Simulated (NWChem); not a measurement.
```csv
,SMILES,formula,geometry optimised at
A,[F][Ga]([F])[I],GaIF2,PBE0/def2-SVP
B,[F][GaH][F],GaHF2,PBE0/def2-SVP
C,[F][Ga]([F])[Br],GaBrF2,PBE0/def2-SVP
D,[Ga]([F])([F])[Cl],GaClF2,PBE0/def2-SVP
```

Rank by lowest singlet excitation energy, lowest first, as NWChem gives it at CAM-B3LYP/def2-SVPD, TDA; def2 core potentials past Kr.

A (4.87 eV), C (5.73 eV), D (6.40 eV), B (7.60 eV)
